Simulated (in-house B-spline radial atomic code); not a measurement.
Ionisation energies along the 76-electron series, configuration [Xe] 4f14 5d8, as differences of self-consistent energies. NIST's values go from ground level to ground level; the uncertainty of those that are theory runs from under 0.1 % in few-electron ions to several per cent in heavy many-electron ones. Computed with a radial B-spline atomic code at the basis-set limit: non-relativistic Hartree-Fock, average of the configuration, point nuclei.

For ions that NIST doesn't list, the configuration is carried over from the isoelectronic series.

This level leaves out relativity, spin-orbit splitting included, which matters for heavy ions.

```csv
ion,configuration after,ionisation energy (eV),IE/(q+1)² (eV),-ε less Coulomb ΔSCF (eV),tabulated value (eV),tabulated kind,computed minus tabulated (eV)
Mt33+,[Xe] 4f14 5d7,1127.3,0.97519,0.97911,1112,tabulated theory,15.3
Ds34+,[Xe] 4f14 5d7,1181.3,0.96435,0.98039,1165,tabulated theory,16.3
Rg35+,[Xe] 4f14 5d7,1236.5,0.95405,0.98171,-,-,-
Cn36+,[Xe] 4f14 5d7,?,?,?,-,-,-
Fl38+,[Xe] 4f14 5d7,?,?,?,-,-,-
Mc39+,[Xe] 4f14 5d7,1468.1,0.91759,0.98735,-,-,-
Lv40+,[Xe] 4f14 5d7,1528.9,0.90949,0.98883,-,-,-
Ts41+,[Xe] 4f14 5d7,1590.7,0.90174,0.99031,-,-,-
Og42+,[Xe] 4f14 5d7,1653.6,0.89433,0.99182,-,-,-
```

**Question.** Fill in the row of Cn36+.

**Answer.** ionisation energy (eV): 1292.7; IE/(q+1)² (eV): 0.94426; -ε less Coulomb ΔSCF (eV): 0.98308.

**Question.** Fill in the row of Fl38+.

**Answer.** ionisation energy (eV): 1408.5; IE/(q+1)² (eV): 0.92606; -ε less Coulomb ΔSCF (eV): 0.9859.

Time and hardware: 18 timed runs behind this needed 0.07 to 0.18 s of wall time each (median 0.11 s), on one thread (processor not recorded).
